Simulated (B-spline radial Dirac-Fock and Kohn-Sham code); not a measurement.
# How the binding energies of Pa⁶³⁺ add up

System: protactinium as Pa⁶³⁺, [Ar] 3d10; nuclear rms radius 5.6995 fm (A = 231).

Input of the calculation (task.json; shells as n, l, electrons):

```json
{"items": [{
  "Z": 91,
  "q": 63,
  "cfg": [[1, 0, 2], [2, 0, 2], [2, 1, 6], [3, 0, 2], [3, 1, 6], [3, 2, 10]],
  "A": 231,
  "rrms": 5.6995,
  "do": ["binding"]
}]}
```

Launch: `python xray_run.py task.json out`

These are calculated numbers from a radial atomic solver; the model is Dirac-Fock (average of configuration) total-energy differences with a finite nucleus, the Breit interaction including its frequency dependence, and self-energy and vacuum-polarisation corrections. No correlation. Energies are counted from the vacuum level.

All terms are in eV, carry their sign (relaxation lowers the binding energy) and add up to the binding energy; ⟨r⟩ is the mean radius of the orbital in the initial state.

```csv
subshell,−ε (Koopmans),relaxation,Breit,self-energy,vacuum polarisation,binding energy,⟨r⟩ (bohr)
K,117435.1,-57.36,-458.60,-327.05,80.39,116672.5,0.014
L1,25195.6,-20.27,-57.91,-53.54,12.64,25076.6,0.057
L2,24424.0,-25.07,-95.28,-4.69,1.46,24300.4,0.047
L3,20771.5,-20.16,-51.77,-5.18,-0.33,20694.1,0.057
M1,9115.6,-3.10,-13.19,-13.28,3.10,9089.1,0.146
M2,8777.4,-3.88,-21.33,-1.66,0.42,8750.9,0.137
M3,7887.6,-2.85,-11.28,-1.61,-0.08,7871.8,0.154
M4,7374.9,-4.31,-10.17,0.58,-0.10,7360.9,0.132
M5,7191.6,-3.81,-7.08,0.12,-0.09,7180.7,0.137
```

For the deepest level, K (1s), the Breit terms make up -0.393 % of the binding energy, QED -0.211 % and orbital relaxation -0.049 %.

Spin-orbit splittings: 2p 3606.3 eV, 3p 879.2 eV, 3d 180.2 eV.

Going to the tabulated ground configuration of the next ion removes an electron from M5 (3d5/2), computed at 7180.7 eV. NIST lists 7181 ± 19 eV as the ionisation energy of this species (theoretical), +0.26 eV from the computed value, within the stated uncertainty.
